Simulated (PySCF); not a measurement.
## Potential energy of PAt along the bond

Set-up: PySCF, spin-free X2C with a Gaussian nucleus, basis sets P x2c-TZVPPall, At x2c-TZVPPall. Energies in eV from P + At in their ground configurations at the same level. State: triplet, unpaired electrons π ↑↑.

All columns are PBE0. A positive dipole means P(−)At(+).

```tsv
R (Å)	E (eV)	μ (D)	Mulliken charge on P (basis-dependent)	HOMO (eV)	LUMO (eV)	Mayer bond order	⟨S²⟩
2.125	-1.244	1.50	-0.16	-5.86	-2.43	1.71	2.01
2.224	-1.893	1.22	-0.11	-6.07	-2.58	1.63	2.01
2.323	-2.237	0.91	-0.07	-6.27	-2.71	1.54	2.01
2.397	-2.354	0.66	-0.04	-6.42	-2.80	1.49	2.01
2.471	-2.382	0.41	-0.02	-6.55	-2.89	1.43	2.01
2.545	-2.345	0.16	0.01	-6.66	-2.97	1.38	2.01
2.644	-2.223	-0.17	0.03	-6.80	-3.08	1.31	2.01
2.768	-1.996	-0.57	0.06	-6.93	-3.19	1.24	2.01
2.916	-1.667	-1.02	0.09	-7.02	-3.55	1.15	2.03
3.114	-1.214	-1.50	0.12	-7.04	-4.10	1.00	2.10
```

A fit through these points gives, at Re = 2.462 Å, μ = 0.44 D and dμ/dR = -3.40 D/Å; the reduced mass is 26.99 u.

**Question.** How strong is the fundamental in the double-harmonic approximation, I = 42.26·(dμ/dR)²/μred km/mol?

**Answer.** I = 42.26·(-3.40)²/26.99 = 18.1 km/mol at PBE0.

These are scalar-relativistic numbers at best; spin–orbit coupling would shift them, the dissociation energy most. The state was picked by a PBE0 search and need not be the measured ground state.
